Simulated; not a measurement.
Q: Charge is removed step by step from the 3p down level of Cs39+, starting from [Ne] 3s2 3p(up 3, down 1). Level of theory: scalar-relativistic Kohn-Sham, PBE, spin-polarised, spherical densities, finite nucleus; Fermi nuclear charge, rms radius 4.8041 fm (a radial shooting solver on a logarithmic mesh with Libxc functionals). At the starting occupation the eigenvalue is -2838.4 eV. Estimate the energy to remove one whole electron from this level, the eigenvalue at the end, and how far E(n) bends from a straight line.

A: Delta-SCF 2877.8 eV; final eigenvalue -2918.9 eV; the deviation from the straight line is -10.071 eV at 0.5 electron removed, the largest on the grid computed. Slater's transition state (half an electron removed) gives 2878.9 eV. Integrating minus the eigenvalue over the occupation (Janak's theorem) gives 2878.8 eV. In this scalar-relativistic scheme the density is built from large components alone, so the theorem holds only approximately. The mean slope of the eigenvalue, de/dn, is 80.5 eV per electron. Ionisation energy of Cs39+ in the NIST Atomic Spectra Database: 2859 eV (theoretical).

Timing: 5 timed runs behind this took 0.13 to 0.14 s of wall time each (median 0.14 s), on one thread (processor not recorded).
